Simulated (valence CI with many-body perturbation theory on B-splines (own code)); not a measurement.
Pa20+: magnetic and hyperfine properties of the levels

Calculated by configuration interaction combined with many-body perturbation theory (CI+MBPT): three valence electrons over a frozen Dirac-Fock core [Xe] 4f14, a basis of 7 s, 7 p, 8 d, 6 f, 4 g, 1 h functions for each j, with the one-electron correlation potential Σ1 (screened to all orders), the two-electron term Σ2, the three-electron term Σ3, Breit, model QED; selected single and double excitations, second order for the rest, scaled by the run's own slope (own B-spline code, finite nucleus).

No measured levels were compared; by estimate terms of the open shell hold to 2 to 4 % of their energy, and close levels can change places. Excitations out of the core, of the other parity, are not computed and may begin above about 75 eV (a cautious bound); beyond it only levels of the ground parity were kept, without lifetimes.

A/g_I is the dipole constant over the nuclear g factor μ/I (μ in nuclear magnetons, uniformly magnetised nucleus), B/Q the quadrupole constant per barn. Both hold the static response of the core; the bare values leave it out. Large factors of s and p1/2 electrons are usually good to 5 to 10 %; those of open d and f shells near neutrality can be off by tens of per cent, and small factors of p3/2, d and f electrons come from cancelling terms and can be off by a factor of two or in sign, in half-filled shells by more. B is blank for J = 1/2, where it vanishes, and for nearly pure S terms. Energies count from the lowest level.

Levels are named by their leading jj configuration (3d3/2^4 stands for four electrons in 3d with j = 3/2), which in mixed levels can hold well under half, so a name can repeat and another be missing. Letters in brackets count levels of one name in rising energy.

```csv
Level,E (cm⁻¹),g,A/g_I (MHz),A/g_I bare,B/Q (MHz/b),B/Q bare
(5d3/2^3) J=3/2,0,0.684,12400,11200,-7810,-7120
(5d3/2^2 5d5/2) J=5/2 [a],62799,1.054,5960,6290,-4310,-3990
(5d3/2^2 5d5/2) J=3/2,73353,1.214,3850,4970,-1840,-1670
(5d3/2^2 5d5/2) J=7/2,79674,1.062,6310,6760,2360,2000
(5d3/2^2 5d5/2) J=9/2,81513,1.055,6620,7080,8300,7270
(5d3/2^2 5d5/2) J=1/2,81911,1.872,-9000,-5390,,
(5d3/2^2 5d5/2) J=5/2 [b],116610,1.314,2180,3730,12100,10800
(5d3/2 5d5/2^2) J=7/2 [a],142010,1.102,4720,5180,-499,-470
(5d3/2 5d5/2^2) J=9/2,149360,1.141,4590,5310,2300,1920
(5d3/2 5d5/2^2) J=3/2 [a],156770,1.135,5160,5940,-7950,-7150
(5d3/2 5d5/2^2) J=1/2,161350,1.461,-3880,-2290,,
(5d3/2 5d5/2^2) J=5/2 [a],165440,1.241,1140,2000,10900,9810
(5d3/2 5d5/2^2) J=11/2,166000,1.089,5540,6050,17000,15300
(5d3/2 5d5/2^2) J=5/2 [b],177260,1.106,5770,6430,-3820,-3450
(5d3/2 5d5/2^2) J=7/2 [b],180150,1.101,5610,6210,3680,3400
(5d3/2 5d5/2^2) J=3/2 [b],209580,0.953,9320,9490,9570,8630
(5d5/2^3) J=9/2,227560,1.153,3690,4340,1710,1570
(5d5/2^3) J=3/2,250670,1.072,4890,5180,1980,1800
(5d5/2^3) J=5/2,268010,1.164,3630,4350,1640,1510
(5d3/2^2 6s) J=3/2,919020,0.496,-62700,-58700,722,665
(5d3/2^2 6s) J=5/2,924810,1.026,84400,79400,515,481
(5d3/2^2 6s) J=1/2,957440,2.159,376000,354000,,
(5d3/2 5d5/2 6s) J=7/2 [a],993680,1.221,57300,54400,3170,2730
(5d3/2 5d5/2 6s) J=5/2 [a],997880,0.995,-37400,-34200,2780,2380
(5d3/2 5d5/2 6s) J=3/2 [a],1011400,1.479,33400,32500,5880,5210
(5d3/2 5d5/2 6s) J=5/2 [b],1011700,1.302,71000,67300,-4090,-3800
(5d3/2 5d5/2 6s) J=9/2,1015800,1.200,48100,45900,16100,14400
(5d3/2 5d5/2 6s) J=3/2 [b],1019600,1.193,21100,20600,-4910,-4480
(5d3/2 5d5/2 6s) J=7/2 [b],1021400,0.971,-33300,-30300,16200,14600
(5d3/2 5d5/2 6s) J=1/2,1024300,1.207,-124000,-115000,,
(5d5/2^2 6s) J=9/2,1080000,1.242,46400,44200,11400,10300
(5d5/2^2 6s) J=7/2,1088800,1.073,-37800,-34600,9240,8270
(5d5/2^2 6s) J=5/2,1092800,1.358,79800,75600,-5780,-5130
(5d5/2^2 6s) J=3/2,1099400,1.092,-72000,-66200,-4630,-4150
(5d5/2^2 6s) J=1/2,1136400,1.968,384000,359000,,
```

**Question.** Take the isotope of mass number 231, with I = 3/2, μ = 1.99 μN and Q = -1.72 b. What is the hyperfine structure of (5d3/2^3) J=3/2?

**Answer.** From the table A = 16500 MHz, B = 13400 MHz. Shifts from the centre of gravity in MHz: F = 0: -45100, F = 1: -42000, F = 2: -22400, F = 3: 40500.

Timing: the calculation behind this needed 95 s on one thread of Intel Xeon at 2.3 GHz. The host was shared, so the time is rough.
